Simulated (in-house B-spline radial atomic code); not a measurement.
# RPA and G0W0 on r2SCAN0: Ac II (Ac+)

Configuration [Rn] 7s2, mean-field start r2SCAN0. Computed with a B-spline radial code for spherical atoms: all electrons, scalar-relativistic (spin-free one-electron X2C), finite nucleus, each spin shell either full or empty, empty states to l = 9 with an (l + 1/2)⁻⁴ tail; G0W0 by contour deformation at full frequency.

Without the two-electron picture change, the correlation of inner shells comes somewhat too large for so heavy an element.

Command:
```bash
python run_gw.py task.json out
```
Settings (radii: box in bohr, nucleus in fm):
```
Z                        89
electrons                88
configuration            [Rn] 7s2
hamiltonian              x2c
method                   r2scan0
lmax                     9
rms_radius               5.66974
spin_polarised           False
box_radius               23.78
intervals                69
ion_configuration        [Rn] 7s1
```

Time taken, with all properties: 26 s on 1 thread of Arm Neoverse N1 (shared host).

Energies (hartree):

```tsv
term	value
mean-field total	-25711.16760
Hartree-Fock functional on these orbitals	-25704.61008
direct second order	-8.7488
second-order exchange	2.1584
SOSEX correction	2.038
```

**Question.** What is the RPA correlation energy, and what remains with SOSEX?

**Answer.** RPA gives -7.7432 hartree (-2.39 eV per electron); RPA + SOSEX gives -5.7051, and the second-order doubles -6.5905 hartree (no singles). SOSEX takes back 26 % of the RPA value.

Quasi-particle levels (eV):

```
level  occupied  mean field  Σx - vxc     Σc  QP weight    G0W0
   7s       yes      -9.814     -0.76      ?          ?       ?
   6d        no      -7.153      3.72  -2.36      0.800  -5.786
```

G0W0 = mean field + (Σx - vxc) + Σc, with Σc (partial-wave tail included) taken at the quasi-particle energy. Only the outer levels were computed. Levels of low weight are left out.

**Question.** Where does G0W0 put 7s?

**Answer.** At -11.998 eV, with Σc = -1.42 eV and a quasi-particle weight of 0.913. The tabulated removal energy is 11.75 ± 0.03 eV (NIST, semi-empirical); the calculation leaves out spin-orbit coupling, Breit and QED terms, and what these don't explain is the method's own error.

**Question.** What does it cost to remove one electron (to [Rn] 7s1) by differences of total energies, each species on its own start (correlation terms add to the Hartree-Fock functional)?

**Answer.** r2SCAN0 11.337 eV, Hartree-Fock functional 10.514 eV, + RPA 11.955 eV, + RPA + SOSEX 11.635 eV, + second order 12.432 eV. Tabulated: 11.75 ± 0.03 eV (NIST, semi-empirical); the calculation leaves out spin-orbit coupling, Breit and QED terms, and what these don't explain is the method's own error.
